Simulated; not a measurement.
CH₆AlBSi (`[BH]1C[SiH2][AlH]1`). Charge 0, multiplicity 1.

```xyz
10

B     0.219   -1.087   -0.236
C    -0.316   -0.719    1.153
Si   -0.102    1.000    0.291
Al    0.031   -0.135   -1.957
H     1.440   -1.076   -0.391
H     0.337   -0.846    2.015
H    -1.363   -0.885    1.393
H    -1.447    1.635    0.231
H     0.892    1.871    0.964
H     0.309    0.241   -3.463
```

Q: List the harmonic frequencies (cm⁻¹, unscaled) at PBE0-D4/def2-TZVP. (An estimate is asked.)

A: the program gave: 128, 259, 332, 395, 432, 475, 496, 546, 598, 644, 736, 772, 873, 914, 928, 1028, 1146, 1431, 1957, 2204, 2234, 2371, 3116, 3189.

Q: Is this a minimum?

A: Yes, all 24 modes are real.

Q: Give the ideal-gas thermochemistry at 298.15 K and 1 bar (rigid rotor, harmonic oscillator; point group C1, symmetry number 1).

A: Zero-point energy 162.7 kJ/mol; H(298) − E = 181.8 kJ/mol; entropy 320.5 J/(mol·K), of which translation 164.1, rotation 108.0, vibration 48.4; G(298) − E = 86.3 kJ/mol.

Q: And at 400, 500, 600, 800 and 1000 K?

A: 
| T (K) | H − E (kJ/mol) | S (J/mol/K) | G − E (kJ/mol) |
| --- | --- | --- | --- |
| 400 | 193.8 | 355.1 | 51.8 |
| 500 | 207.5 | 385.5 | 14.8 |
| 600 | 222.6 | 413.0 | -25.2 |
| 800 | 256.1 | 461.0 | -112.7 |
| 1000 | 292.6 | 501.7 | -209.1 |

Wall-clock times of runs on this molecule (10 atoms): PBE0-D4/def2-TZVP relaxation, 29 s; PBE0-D4/def2-TZVP vibrational analysis, 2.8 min. They ran on 2 threads of Arm Neoverse V2. The hosts were shared, so the times are rough. The program was a development build.
